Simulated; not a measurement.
Reactions of `[F][Al]([F])[Br]`.

Isolated molecules relaxed with PBE0-D4/def2-TZVP; ΔE leaves out vibrations. CBS: MP2 limit from def2 TZ/QZ plus the TZ coupled-cluster correction, frozen cores. This one scheme is used for every species. DFT in def2-TZVPP. For Br, Se outer-core shells are correlated without core-valence functions, which leaves a few kJ/mol of doubt a bond. Scalar relativity is left out up to krypton. Each species was taken in one conformer, which may not be the lowest.

| reaction | PBE0-D4 (kJ/mol) | MP2/CBS(def2) (kJ/mol) | CCSD/CBS(def2) (kJ/mol) | CCSD(T)/CBS(def2) (kJ/mol) |
| --- | --- | --- | --- | --- |
| `[F][Al]([F])[Br]` + `OB([SiH3])O[SiH3]` → `[F][Al]([F])[SiH3]` + `OB(Br)O[SiH3]` | 33 | 42 | 42 | 41 |
| `[F][Al]([F])[Br]` + HCl → `[F][Al]([F])[Cl]` + HBr | 0 | 1 | 1 | 1 |
| `[F][Al]([F])[Br]` + H₂Se → `[F][Al]([F])[SeH]` + HBr | 32 | 35 | 36 | 35 |
| `[F][Al]([F])[Br]` + `Oc1cccc2ccccc12` → `[OH][Al]([F])[F]` + `Brc1cccc2ccccc12` | 19 | -9 | 6 | 4 |

Largest T1 diagnostic: 0.014, for `[F][Al]([F])[SiH3]`.

Wall-clock times of runs on species here: PBE0-D4/def2-TZVP vibrational analysis (9 runs), 1.5 s to 2.1 min each. They ran on 2 to 4 threads of AMD EPYC 7R13 or Arm Neoverse V1 (where recorded), plus one NVIDIA H100 GPU for one of the runs. Some shared hosts and GPUs; development build.
